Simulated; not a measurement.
Species: Yb III. Configuration: [Kr] 4d10 4f14 5s2 5p4 5d2 (not the ground configuration). Calculated with a radial shooting solver on a logarithmic mesh with Libxc functionals: Dirac Kohn-Sham, BLYP, spin-unpolarised, spherical densities, point nucleus; open shells are shared between the two j in proportion to 2j + 1.

Unscreened Slater integrals over Kohn-Sham orbitals (eV). Large and small components are both included. Empty in this configuration: 6s1/2.

| integral | value |
|---|---|
| F0(5d5/2,5d5/2) | 10.970 |
| F2(5d5/2,5d5/2) | 5.6193 |
| F4(5d5/2,5d5/2) | 3.6643 |
| F0(5d5/2,5d3/2) | 11.111 |
| F2(5d5/2,5d3/2) | 5.6876 |
| G2(5d5/2,5d3/2) | 5.6840 |
| G4(5d5/2,5d3/2) | 3.7068 |
| F0(5d5/2,4f7/2) | 14.202 |
| F2(5d5/2,4f7/2) | 3.2818 |
| F4(5d5/2,4f7/2) | 1.5792 |
| G1(5d5/2,4f7/2) | 1.6681 |
| G3(5d5/2,4f7/2) | 1.2793 |
| G5(5d5/2,4f7/2) | 0.95590 |
| F0(5d5/2,4f5/2) | 14.232 |
| F2(5d5/2,4f5/2) | 3.2199 |
| F4(5d5/2,4f5/2) | 1.5350 |
| G1(5d5/2,4f5/2) | 1.5764 |
| G3(5d5/2,4f5/2) | 1.2237 |
| G5(5d5/2,4f5/2) | 0.91765 |
| F0(5d5/2,6s1/2) | 8.8692 |
| G2(5d5/2,6s1/2) | 2.9430 |
| F0(5d3/2,5d3/2) | 11.260 |
| F2(5d3/2,5d3/2) | 5.7648 |
| F0(5d3/2,4f7/2) | 14.547 |
| F2(5d3/2,4f7/2) | 3.4559 |
| G3(5d3/2,4f7/2) | 1.3744 |
| G5(5d3/2,4f7/2) | 1.0246 |
| F0(5d3/2,4f5/2) | 14.579 |
| F2(5d3/2,4f5/2) | 3.3924 |
| G1(5d3/2,4f5/2) | 1.7120 |
| G3(5d3/2,4f5/2) | 1.3177 |
| F0(5d3/2,6s1/2) | 8.9311 |
| G2(5d3/2,6s1/2) | 2.8245 |
| F0(4f7/2,4f7/2) | 33.437 |
| F2(4f7/2,4f7/2) | 15.504 |
| F4(4f7/2,4f7/2) | 9.6535 |
| F6(4f7/2,4f7/2) | 6.9246 |
| F0(4f7/2,4f5/2) | 33.767 |
| F2(4f7/2,4f5/2) | 15.677 |
| F4(4f7/2,4f5/2) | 9.7654 |
| G2(4f7/2,4f5/2) | 15.631 |
| G4(4f7/2,4f5/2) | 9.7382 |
| G6(4f7/2,4f5/2) | 6.9869 |
| F0(4f7/2,6s1/2) | 10.249 |
| G3(4f7/2,6s1/2) | 0.42230 |
| F0(4f5/2,4f5/2) | 34.105 |
| F2(4f5/2,4f5/2) | 15.858 |
| F4(4f5/2,4f5/2) | 9.8825 |
| F0(4f5/2,6s1/2) | 10.263 |
| G3(4f5/2,6s1/2) | 0.40822 |
| F0(6s1/2,6s1/2) | 7.8850 |

Timing: the calculation behind this needed 0.33 s on one thread of Intel Xeon Platinum 8259CL. The host was shared with other jobs, which can slow a run.
